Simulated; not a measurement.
H$_{2}$Sb, charge +1, singlet, geometry from GFN2-xTB (a state made from the parent by changing its charge) (core potentials on Sb); HF/def2-SVP run with an electronic-structure code.

Here is a job for the program.
Input:
```yaml
crystal:
  periodic: [false, false, false]
  atoms:
    - {symbol: Sb, position_ang: [0.00091529, 0.04574701, 0.00212934]}
    - {symbol: H, position_ang: [-1.22925300, -1.14346040, -0.03197396]}
    - {symbol: H, position_ang: [1.18257339, -1.18963699, -0.07662236]}
basis:
  gaussian:
    orbitals: def2-SVP
hamiltonian:
  xc: hf
total_charge: 1
```

Output, abridged:

```
Functional definition: HF
436 factors; integrals over basis functions are off by at most 5.5e-4 eV
mean field evaluation 1: about -6532.9971 eV, gradient 7.0e0 eV
mean field evaluation 2: about -6533.0011 eV, gradient 6.9e0 eV
mean field evaluation 4: about -6533.2255 eV, gradient 2.9e-1 eV
mean field evaluation 8: about -6533.2256 eV, gradient 2.3e-3 eV
mean field -6533.22562192 eV, -240.0916132264 hartree, gradient 1.6e-5 eV, S^2 0.000000; 0 other end points of the search recorded, 0 dependent functions left out
reference -6533.22562192 eV, -240.0916132264 hartree; 12, 12 occupied and 24, 24 virtual orbitals, 436 factors
Total energy: -6533.22562192 eV, -240.0916132264 hartree
```
